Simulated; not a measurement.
Consider the formal exchange of groups at the Si–Sb bond: `[SiH3][SbH][Cl]` + `CCBr` → `[SiH3]CCBr` + `[Cl][SbH2]`.

Calculated with an electronic-structure code (gas phase, PBE0-D4/def2-TZVP geometries, no zero-point term in ΔE). CCSD(T)/CBS adds triple-zeta CCSD(T) − MP2 to the extrapolated MP2 energy (def2 sets, frozen cores). DFT in def2-TZVPP. def2 core potentials past Kr. For Br, Sb outer-core shells are correlated without core-valence functions, which leaves a few kJ/mol of doubt a bond. Scalar relativity is left out up to krypton. Each species was taken in one conformer, which may not be the lowest.

CCSD(T)/CBS gives +10.8 kcal/mol.

(1) Another level gave +8.4 kcal/mol. Which?
A. RPA@PBE/def2-TZVPP
B. PBE-D4/def2-TZVPP
C. ωB97M-V/def2-TZVPP
D. BLYP-D4/def2-TZVPP

Largest T1 diagnostic among the species: 0.013.

Results:

(1) A. RPA@PBE/def2-TZVPP 8.4, BLYP-D4 10.7, PBE-D4 11.7, ωB97M-V 9.4 kcal/mol.

At CCSD(T), def2-SVP lies −1.0 kcal/mol from the extrapolated value and def2-TZVPP −1.5 kcal/mol. Leaving LDA and LC-ωPBE aside and taking each functional with its dispersion term where it has one, the values, not all of them listed here, spread over 2.8 kcal/mol, from B97M-V to PBE-D4. LDA lies −1.2 kcal/mol from PBE without D4.

CCSD(T)/CBS has its own doubt, a few kJ/mol and more with outer-core shells, so smaller differences from it don't rank the levels.

Wall-clock times of runs on species here (4 to 11 atoms): BLYP-D4/def2-TZVPP single point (4 runs), 0.7 to 2 s each; PBE0-D4/def2-TZVP vibrational analysis (4 runs), 16 s to 2.2 min each. They ran on 2 to 4 threads of AMD EPYC 9R45 or Arm Neoverse V2 (where recorded). Some hosts were shared, and the program was a development build.
